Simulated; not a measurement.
Reactions of `OP[SiH3]`.

Gas-phase electronic energies from the program, PBE0-D4/def2-TZVP geometries. CCSD(T)/CBS is the MP2 limit (def2-TZVPP, def2-QZVPP) plus CCSD(T) − MP2 in def2-TZVPP, frozen cores. This one scheme is used for every species. DFT in def2-TZVPP. B3LYP here is the variant with VWN-RPA as its local correlation; programs differ in this. For As, Se outer-core shells are correlated without core-valence functions, which leaves a few kJ/mol of doubt a bond. Scalar relativity is left out up to krypton. Each species was taken in one conformer, which may not be the lowest.

```json
{"reaction": "`OP[SiH3]` + `CC[CH2][ZnH]` → `CC[SiH2]PO` + `[CH3][ZnH]`", "B3LYP-D4 (kcal/mol)": "-12.7", "ωB97M-V (kcal/mol)": "-13.2", "PBE0-D4 (kcal/mol)": "-12.9", "CCSD(T)/CBS(def2) (kcal/mol)": "-12.5"}
{"reaction": "`OP[SiH3]` + `[SiH3][SeH]` → `OP[SiH2][SeH]` + SiH₄", "B3LYP-D4 (kcal/mol)": "-2.1", "ωB97M-V (kcal/mol)": "-1.5", "PBE0-D4 (kcal/mol)": "-1.8", "CCSD(T)/CBS(def2) (kcal/mol)": "-1.6"}
{"reaction": "`OP[SiH3]` + H₂ → `[SiH3]P` + H₂O", "B3LYP-D4 (kcal/mol)": "-10.7", "ωB97M-V (kcal/mol)": "-11.2", "PBE0-D4 (kcal/mol)": "-12.7", "CCSD(T)/CBS(def2) (kcal/mol)": "-12.7"}
{"reaction": "`OP[SiH3]` + `O=C([SeH])O[SiH3]` → `OP[SiH2][SeH]` + `O=CO[SiH3]`", "B3LYP-D4 (kcal/mol)": "-19.4", "ωB97M-V (kcal/mol)": "-20.7", "PBE0-D4 (kcal/mol)": "-20.7", "CCSD(T)/CBS(def2) (kcal/mol)": "-21.6"}
{"reaction": "`OP[SiH3]` + `N[AsH]O` → `N[AsH][SiH3]` + `OPO`", "B3LYP-D4 (kcal/mol)": "-10.6", "ωB97M-V (kcal/mol)": "-11.8", "PBE0-D4 (kcal/mol)": "-11.0", "CCSD(T)/CBS(def2) (kcal/mol)": "-11.4"}
{"reaction": "`OP[SiH3]` + `CO[Si](O)([SiH3])Cl` → `OP[SiH2][SiH3]` + `CO[SiH](O)Cl`", "B3LYP-D4 (kcal/mol)": "-1.9", "ωB97M-V (kcal/mol)": "-2.5", "PBE0-D4 (kcal/mol)": "-2.7", "CCSD(T)/CBS(def2) (kcal/mol)": "-2.9"}
{"reaction": "`OP[SiH3]` + `N[SiH3]` → `OPN[SiH3]` + SiH₄", "B3LYP-D4 (kcal/mol)": "-5.5", "ωB97M-V (kcal/mol)": "-6.3", "PBE0-D4 (kcal/mol)": "-3.6", "CCSD(T)/CBS(def2) (kcal/mol)": "-5.5"}
{"reaction": "`OP[SiH3]` + `CO[SiH2][Si](O)(O)F` → `O[SiH2]PO` + `CO[SiH2][SiH](O)F`", "B3LYP-D4 (kcal/mol)": "8.6", "ωB97M-V (kcal/mol)": "8.6", "PBE0-D4 (kcal/mol)": "9.0", "CCSD(T)/CBS(def2) (kcal/mol)": "8.5"}
{"reaction": "`OP[SiH3]` → `[SiH3]OP`", "B3LYP-D4 (kcal/mol)": "-19.5", "ωB97M-V (kcal/mol)": "-19.6", "PBE0-D4 (kcal/mol)": "-15.8", "CCSD(T)/CBS(def2) (kcal/mol)": "-19.5"}
```

Largest T1 diagnostic: 0.016, for `O=CO[SiH3]`.

Wall times of runs on species here (2 to 14 atoms): PBE0-D4/def2-TZVPP single point (24 runs), 0.05 to 5.5 s each on 2 to 4 threads, plus one NVIDIA H100 GPU for 3 of the runs; wB97M-V/def2-TZVPP single point (24 runs), 0.15 to 21 s each on 2 to 4 threads, plus one NVIDIA H100 GPU for 3 of the runs; MP2/def2-QZVPP single point (17 runs), 3.3 to 38 s each on 2 to 4 threads, plus one NVIDIA H100 GPU for 4 of the runs; PBE0-D4/def2-TZVP vibrational analysis (16 runs), 0.15 s to 2.9 min each on 2 to 4 threads. They ran on various AMD EPYC, Arm Neoverse and Intel Xeon processors (where recorded). Some hosts and some GPUs were shared with other jobs. The program was a development build.
